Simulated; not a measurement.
Reaction (silylene formation by 1,1-elimination): `CS[Si](Cl)(Cl)SC` → `Cl[Si]Cl` + `CSSC`

Program: an electronic-structure code. Geometries: PBE0-D4/def2-TZVP. ΔE: electronic, gas phase. CCSD(T)/CBS is the MP2 limit (def2-TZVPP, def2-QZVPP) plus CCSD(T) − MP2 in def2-TZVPP, frozen cores. This one scheme is used for every species. DFT in def2-TZVPP. Each species was taken in one conformer, which may not be the lowest.

| level | ΔE (kJ/mol) |
| --- | --- |
| CAM-B3LYP-D4 | 284.1 |
| PBE-QIDH | 309.1 |
| CAM-B3LYP | 264.2 |
| SCS-MP2/def2-QZVPP | 298.7 |

Task: What does CCSD(T)/CBS give? (An estimate is asked.)

Result: the program gave: +292.9 kJ/mol. The listed levels differ from it by -8.8, 16.2, -28.7, 5.8 kJ/mol.

Largest T1 diagnostic among the species: 0.013.

In def2-TZVPP, CCSD(T) changes the Hartree–Fock value by +19.1 kJ/mol (the triples alone add +3.2 kJ/mol) and MP2 changes it by +45.8 kJ/mol. The D4 term adds +33.5 kJ/mol with B3LYP and +18.7 kJ/mol with PBE0; it sums over pairs of atoms, weighted by their polarisabilities, and B3LYP, whose exchange is more repulsive, gets the larger term.

B3LYP here is the variant with VWN-RPA as its local correlation; programs differ in this.

CCSD(T)/CBS has its own doubt, a few kJ/mol and more with outer-core shells, so smaller differences from it don't rank the levels.

Wall times of runs on species here (3 to 13 atoms): PBE0-D4/def2-TZVPP single point (3 runs), 1.2 to 9.5 s each on 2 threads, plus one NVIDIA H100 GPU for one of the runs; PBE0-D4/def2-TZVP vibrational analysis (3 runs), 7.5 s to 9.3 min each on 2 threads, plus one NVIDIA H100 GPU for one of the runs. The processor was AMD EPYC 7R13 (where recorded). Some hosts and some GPUs were shared with other jobs. The program was a development build.
